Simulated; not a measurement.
`[CH3][Ge]([OH])([OH])[SiH3]` + `[NH2][Zn][SH]` → `C[S][Zn][NH2]` + `[OH][GeH]([OH])[SiH3]`  (substitution at a C–Ge bond)

Calculated with an electronic-structure code (gas phase, PBE0-D4/def2-TZVP geometries, no zero-point term in ΔE). CBS: MP2 limit from def2 TZ/QZ plus the TZ coupled-cluster correction, frozen cores. Functionals use def2-TZVPP. B3LYP here is the variant with VWN-RPA as its local correlation; programs differ in this. For Ge outer-core shells are correlated without core-valence functions, which leaves a few kJ/mol of doubt a bond. Scalar relativity is left out up to krypton. Each species was taken in one conformer, which may not be the lowest.

Task: Is it downhill or uphill in electronic energy at CCSD(T)/CBS, and by how much? (Estimate.)

Result: Computed: Uphill: ΔE = +0.81 eV.

Task: What do these levels give: B3LYP-D4, B2PLYP, B3LYP, MP2/def2-TZVPP, SCS-MP2/def2-QZVPP, HF/CBS(def2)? (An estimate is asked.)

Result: Computed: B3LYP-D4 0.75, B2PLYP 0.77, B3LYP 0.73, MP2/def2-TZVPP 0.86, SCS-MP2/def2-QZVPP 0.80, HF/CBS(def2) 0.76 eV.

Largest T1 diagnostic among the species: 0.015.

In def2-TZVPP, CCSD(T) changes the Hartree–Fock value by +0.07 eV (the triples alone add −0.01 eV) and MP2 changes it by +0.08 eV. From PBE to PBE0 (25 % exact exchange), in def2-TZVPP and without D4, ΔE moves by +0.05 eV.

Wall-clock times of runs on species here (6 to 13 atoms): PBE0-D4/def2-TZVPP single point (4 runs), 1.4 to 3.1 s each on 2 to 4 threads, plus one NVIDIA H100 GPU for one of the runs; PBE0-D4/def2-TZVP vibrational analysis (3 runs), 34 s to 2 min each on 4 threads. They ran on various AMD EPYC, Arm Neoverse and Intel Xeon processors. The hosts and some GPUs were shared, and the program was a development build.
